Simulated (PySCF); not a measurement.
Al(H)2(F)(OMe2) (C2H8AlFO), SMILES COC.[AlH2][F] (of its parts, which are bonded in the computed structure), neutral, multiplicity 1.

Coordinates come from a ωB97X-D3(BJ)/def2-SVP optimisation. The structure was generated by enumeration; whether it is a known compound was not checked.

Two levels are set side by side: TDDFT-PBE/def2-SVPD (PySCF) and TDDFT-CAM-B3LYP/def2-SVPD (PySCF). Vertical, same geometry. The lowest singlet is HOMO→LUMO 99 % with PBE and HOMO→LUMO+1 61 %, HOMO→LUMO 23 %, HOMO→LUMO+4 9 % with the other functional; states are paired by order. Differences are taken from unrounded values.

```csv
quantity,TDDFT-CAM-B3LYP,TDDFT-PBE,TDDFT-PBE minus TDDFT-CAM-B3LYP
lowest singlet excitation (eV),6.84,5.69,-1.15
lowest triplet excitation (TDA) (eV),6.35,5.50,-0.84
first bright state (f over 0.05) (eV),7.36,7.08,-0.29
its oscillator strength,0.10,0.07,-0.02
```

A lower first singlet is the usual sign of a functional without exact exchange. Differences between two approximate levels are no errors against the true value.

Rough cost on one machine, each run with all the roots and properties that it gave: TDDFT-CAM-B3LYP against TDDFT-PBE about 7 times.
